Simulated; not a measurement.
H8Ga2N2, singlet, geometry from GFN2-xTB (such geometries of metal compounds can be far from the true shape). Base run: PBE0/def2-SV(P).

The program was given this input:
Input:
```yaml
crystal:
  periodic: [false, false, false]
  atoms:
    - {symbol: Ga, position_ang: [1.43325674, -0.04914120, -0.01242721]}
    - {symbol: Ga, position_ang: [-1.43330578, 0.04905814, 0.00469389]}
    - {symbol: N, position_ang: [0.04892703, 1.42856293, -0.00184163]}
    - {symbol: H, position_ang: [0.06542587, 2.05140408, -0.81181597]}
    - {symbol: H, position_ang: [0.07482363, 2.04206859, 0.81518357]}
    - {symbol: H, position_ang: [2.19582426, -0.06052477, 1.32822993]}
    - {symbol: H, position_ang: [2.14622730, -0.08849423, -1.37917965]}
    - {symbol: N, position_ang: [-0.04875191, -1.42826630, 0.02946082]}
    - {symbol: H, position_ang: [-0.07543448, -2.06835750, -0.76667550]}
    - {symbol: H, position_ang: [-0.06420360, -2.02407951, 0.85973660]}
    - {symbol: H, position_ang: [-2.17881498, 0.08933648, 1.35435831]}
    - {symbol: H, position_ang: [-2.16355380, 0.05914519, -1.35343865]}
basis:
  gaussian:
    orbitals: def2-SV_P_.json
hamiltonian:
  xc: pbe0
```
The basis file holds def2-SV(P) in the JSON format of the Basis Set Exchange.

Each row names what was changed in the base input (with any setting that the change needs).

```json
[
 {"change": "base", "basis functions": "108", "E (Eh)": "-3962.86274"},
 {"change": "basis = x2c-SVPall; relativity = none", "basis functions": "132", "E (Eh)": "-3948.78768"},
 {"change": "basis = ANO-RCC-VDZP; relativity = none", "basis functions": "122", "E (Eh)": "-3941.43155"},
 {"change": "basis = x2c-TZVPall; relativity = none", "basis functions": "206", "E (Eh)": "-3947.66327"},
 {"change": "basis = x2c-SVPall; relativity = spin-free X2C", "basis functions": "132", "E (Eh)": "-4000.79157"},
 {"change": "basis = ANO-RCC-VDZP; relativity = spin-free X2C", "basis functions": "122", "E (Eh)": "-4001.60059"},
 {"change": "basis = x2c-TZVPall; relativity = spin-free X2C; nucleus = Gaussian", "basis functions": "206", "E (Eh)": "-4001.57652"},
 {"change": "basis = x2c-SVPall; relativity = spin-free X2C; nucleus = Gaussian", "basis functions": "132", "E (Eh)": "-4000.77434"},
 {"change": "basis = ANO-RCC-VDZP; relativity = spin-free X2C; nucleus = Gaussian", "basis functions": "122", "E (Eh)": "-4001.57855"},
 {"change": "basis = x2c-TZVPall; relativity = spin-free X2C", "basis functions": "206", "E (Eh)": "-4001.59521"}
]
```

Absolute energies of different levels of theory aren't comparable as measures of quality.

The program warned in this series: the basis is contracted for relativity, which the run leaves out.

Basis sets contracted for a relativistic Hamiltonian are a mismatch without it, so the rows without relativity aren't non-relativistic limits. No row has spin-orbit coupling; sets with core potentials leave out the core electrons.
